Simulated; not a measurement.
Reactions of `CC(F)(F)CCl`.

Isolated molecules relaxed with PBE0-D4/def2-TZVP; ΔE leaves out vibrations. CCSD(T)/CBS is the MP2 limit (def2-TZVPP, def2-QZVPP) plus CCSD(T) − MP2 in def2-TZVPP, frozen cores. This one scheme is used for every species, atoms too. DFT in def2-TZVPP. No spin–orbit coupling; open shells (•) take unrestricted orbitals. Spin–orbit coupling would lower the free atoms: a little for C, Cl, F. Bonds to Ge are less sure, by a few kJ/mol each and by 10 to 20 or more in all where they break to atoms, as the def2 sets lack core-valence functions. Scalar relativity is left out up to krypton. Each species was taken in one conformer, which may not be the lowest.

```json
{"reaction": "`CC(F)(F)CCl` → `F[C]F` + `CCCl`", "ωB97M-V (kJ/mol)": "266"}
{"reaction": "`CC(F)(F)CCl` + H₂ → `CC(F)CCl` + H–F", "ωB97M-V (kJ/mol)": "-49"}
{"reaction": "`CC(F)(F)CCl` → `CC(F)(F)Cl` + `[CH2]` (triplet)", "ωB97M-V (kJ/mol)": "443"}
{"reaction": "`CC(F)(F)CCl` + `ClCCCl` → `ClCC(Cl)CCl` + `CC(F)F`", "ωB97M-V (kJ/mol)": "12"}
{"reaction": "`CC(F)(F)CCl` + H–F → `CC(F)(F)CF` + HCl", "ωB97M-V (kJ/mol)": "17"}
{"reaction": "`CC(F)(F)CCl` → 3 C• + Cl• + 2 F• + 5 H•", "ωB97M-V (kJ/mol)": "4264"}
{"reaction": "`CC(F)(F)CCl` + H₂ → `CC(C)(F)F` + HCl", "ωB97M-V (kJ/mol)": "-93"}
{"reaction": "`CC(F)(F)CCl` + HCl → `ClCCl` + `CC(F)F`", "ωB97M-V (kJ/mol)": "52"}
{"reaction": "`CC(F)(F)CCl` + `C=N` → `C=NC(C)(F)F` + `CCl`", "ωB97M-V (kJ/mol)": "-6"}
{"reaction": "`CC(F)(F)CCl` + GeH₄ → `C[C](F)(F)[GeH3]` + `CCl`", "ωB97M-V (kJ/mol)": "21"}
```

(1) Give the CCSD(T)/CBS values in the same order. (Best estimate.)

Largest T1 diagnostic: 0.017, for `F[C]F`.

Answers

(1) Computed: 271, -62, 444, 9, 27, 4245, -94, 52, -4, 18 kJ/mol.

Wall times of runs on species here (2 to 11 atoms): PBE0-D4/def2-TZVPP single point (20 runs), 0.05 to 3.6 s each on 2 to 4 threads, plus one NVIDIA H100 GPU for one of the runs; MP2/def2-QZVPP single point (10 runs), 4.3 to 29 s each on 2 to 4 threads, plus one NVIDIA H100 GPU for one of the runs. They ran on various AMD EPYC, Arm Neoverse and Intel Xeon processors (where recorded). Some hosts and some GPUs were shared, and the program was a development build.
